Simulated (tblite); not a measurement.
Compound: C7H8FPS.
Geometry (GFN2-xTB, Å), atoms numbered from 1 in this order:
```xyz
18
C7H8FPS angstrom
C      2.7939   -0.1804   -0.0430
C      1.6924    0.5361   -0.2498
C      0.3762   -0.0042   -0.0358
C     -0.8299    0.6235   -0.0754
C     -1.0752    2.0669   -0.3518
C     -1.9739   -0.2294    0.2050
C     -1.6561   -1.5003    0.4826
F     -2.5250   -2.4697    0.7679
P      0.1378   -1.7865    0.2812
S      0.6687   -3.0954   -1.0317
H      2.7323   -1.2057    0.2952
H      3.7792    0.2156   -0.2132
H      1.7607    1.5610   -0.5885
H     -1.7141    2.1705   -1.2287
H     -1.5981    2.5186    0.4910
H     -0.1525    2.6117   -0.5222
H     -2.9786    0.1607    0.1988
H      0.5534   -1.9867    1.6065
```

Level: GFN2-xTB in tblite, geometry and Hessian alike; calculated harmonic values, unscaled, isolated species. Against measured fundamentals such values can be off by several per cent, at times by over 20. Modes of hydrogen on phosphorus can be 10 to 20 % off. One conformer, not necessarily the lowest.

Harmonic wavenumbers (cm⁻¹): 57.2, 61.0, 106.1, 117.0, 154.8, 172.8, 196.1, 260.8, 312.6, 333.3, 396.8, 422.0, 496.8, 512.6, 520.6, 602.3, 658.6, 669.7, 732.4, 765.2, 836.5, 865.7, 877.3, 915.1, 981.6, 985.9, 1017.3, 1043.2, 1131.1, 1190.5, 1210.5, 1273.7, 1311.2, 1388.3, 1395.4, 1460.3, 1466.9, 1557.9, 1626.8, 1644.8, 2169.0, 3001.5, 3015.7, 3054.1, 3065.3, 3072.6, 3109.1, 3138.1.

A = 1106, B = 1020, C = 582.0 MHz; mass 174.007 u (most abundant isotopes); point group C1, symmetry number 1.

Q: Zero-point energy?

A: Half the sum of the wavenumbers: 27677 cm⁻¹ = 331.09 kJ/mol.

Q: Give the ideal-gas entropy at 350 K and 1 bar in the rigid-rotor, harmonic-oscillator model (classical rotation).

A: Translation 176.53, rotation 129.91, vibration 165.36: S = 471.8 J/(mol K).

Q: And Cp and H(350 K) − H(0)?

A: Cp = 198.84 J/(mol K), of which vibrations give 165.58 (their classical limit is 48 R = 399.1); H(350 K) − H(0) = 41.93 kJ/mol without the zero-point energy, 30.29 from vibrations.

Q: What must be added to the electronic energy to get the Gibbs energy at 350 K and 1 bar?

A: ZPE + [H(350 K) − H(0)] − T·S = 331.09 + 41.93 − 165.13 = 207.89 kJ/mol.

Q: How do the functions run with temperature in this model?

A: 
```
 T (K)  S (J/(mol K))  Cp (J/(mol K))  H − H(0) (kJ/mol)  G − H(0) (kJ/mol)  ln q(vib)
    50          255.5            58.7               2.14             -10.64       0.51
   100          305.2            86.7               5.81             -24.71       1.88
298.15          441.6           177.5              32.17             -99.51       7.93
373.15          484.8           207.8              46.64            -134.27      10.17
   500          551.8           250.0              75.80            -200.09      13.85
   750          664.8           306.4             145.95            -352.64      20.65
  1000          758.1           341.6             227.28            -530.85      26.79
```

q(vib) and H(0) count from the zero-point level.

Q: Blend soft modes into free rotors: weight 1/[1 + (100 cm⁻¹/ν̃)⁴] for the oscillator and the rest for a rotor with moment μB/(μ + B), μ = h/(8π²ν), B = 10⁻⁴⁴ kg m². What vibrational entropy results?

A: 153.46 J/(mol K) in place of 165.36, which changes −T·S at 350 K by +4.16 kJ/mol.

Hindered rotation and anharmonicity are outside this model. Other conformers, if any are populated, would add a mixing term that is left out. The structure is chiral; the term R ln 2 for an equal mix with its mirror image is left out.
